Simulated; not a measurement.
Q: The nobelium ion No+, 101 electrons, occupied as [Rn] 5f13 7s2 (not the ground configuration). Method: scalar-relativistic Kohn-Sham, BLYP, spin-polarised, spherical densities, finite nucleus; open shells are filled with parallel spins first (spin-orbit coupling, left out, can overturn this in heavy ions); Fermi nuclear charge, rms radius 5.9 fm (estimated from 0.836 A^(1/3) + 0.57 fm); computed with a radial shooting solver on a logarithmic mesh with Libxc functionals. Some entries of the table are withheld. Estimate them.

| orbital | occ. | eigenvalue (hartree) | <r> (bohr) | r(max) (bohr) |
|---|---|---|---|---|
| 1s down | 1 | -5511.048 | 0.01161 | 0.006633 |
| 1s up | 1 | -5511.048 | 0.01161 | 0.006633 |
| 2s up | 1 | -1074.155 | 0.04870 | 0.04084 |
| 2s down | 1 | -1074.155 | 0.04870 | 0.04084 |
| 2p up | 3 | -855.2641 | 0.04691 | 0.03612 |
| 2p down | 3 | -855.2639 | 0.04691 | 0.03612 |
| 3s up | 1 | -280.1050 | 0.1261 | 0.1166 |
| 3s down | 1 | -280.0991 | 0.1261 | 0.1166 |
| 3p up | 3 | -220.7249 | 0.1329 | 0.1221 |
| 3p down | 3 | -220.7185 | 0.1329 | 0.1221 |
| 3d up | 5 | -177.2240 | 0.1216 | 0.1004 |
| 3d down | 5 | -177.2190 | 0.1216 | 0.1004 |
| 4s up | 1 | -75.71694 | 0.2703 | 0.2584 |
| 4s down | 1 | -75.71317 | 0.2703 | 0.2584 |
| 4p up | 3 | -56.40829 | 0.2959 | 0.2815 |
| 4p down | 3 | -56.40520 | 0.2959 | 0.2815 |
| 4d up | 5 | -39.83138 | 0.3057 | 0.2839 |
| 4d down | 5 | -39.82789 | 0.3056 | 0.2840 |
| 4f up | 7 | -23.28383 | 0.2945 | 0.2420 |
| 4f down | 7 | -23.27824 | 0.2945 | 0.2420 |
| 5s up | 1 | -17.88096 | 0.5454 | 0.5235 |
| 5s down | 1 | -17.86393 | 0.5453 | 0.5234 |
| 5p up | 3 | -11.64578 | 0.6208 | 0.5883 |
| 5p down | 3 | -11.62440 | 0.6206 | 0.5881 |
| 5d up | 5 | -5.91097 | 0.7147 | 0.6541 |
| 5d down | 5 | -5.88702 | 0.7145 | 0.6538 |
| 6s up | 1 | -2.81024 | 1.194 | 1.091 |
| 6s down | 1 | -2.79141 | 1.195 | 1.092 |
| 6p up | 3 | (1) | 1.523 | 1.335 |
| 6p down | 3 | (2) | 1.527 | 1.337 |
| 5f up | 7 | -0.70413 | 1.014 | 0.7805 |
| 5f down | 6 | -0.68198 | 1.018 | 0.7805 |
| 7s up | 1 | -0.41535 | 3.215 | 2.800 |
| 7s down | 1 | -0.41365 | 3.223 | 2.808 |

A: 
(1) 6p up eigenvalue (hartree): -1.36790
(2) 6p down eigenvalue (hartree): -1.35545

Time and hardware: the calculation behind this took 0.46 s (wall time) on one thread (processor not recorded).
